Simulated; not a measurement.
Values are calculated unless marked as measured or tabulated.
B+, configuration [He] 2s1 2p1 (not the ground configuration).

Code: a radial shooting solver on a logarithmic mesh with Libxc functionals. Model: scalar-relativistic Kohn-Sham, BLYP, spin-polarised, spherical densities, point nucleus; open shells are filled with parallel spins first.

Energy parts (eV):
total: -658.049
kinetic: 656.941
electron-nucleus: -1479.008
Hartree: 262.836
exchange-correlation: -98.817

Orbitals (lengths in bohr, moments of r in powers of bohr; r(90%) holds 90 % of the orbital's charge):
| orbital | occ. | eigenvalue (eV) | <r> | r(90%) | <r^4> |
|---|---|---|---|---|---|
| 1s up | 1 | -194.2329 | 0.3290 | 0.592 | 0.05795 |
| 1s down | 1 | -193.3072 | 0.3288 | 0.592 | 0.05727 |
| 2s up | 1 | -20.5263 | 1.748 | 2.73 | 23.33 |
| 2p up | 1 | -14.3142 | 1.790 | 2.95 | 32.16 |

The highest occupied level is 2p up at -14.314 eV. Spin moment in Bohr magnetons: 2.

Run on one thread of a shared host, so times are rough (Arm Neoverse N1): 0.09 s of CPU time, 0.09 s wall, 13 iterations on 2476 mesh points.
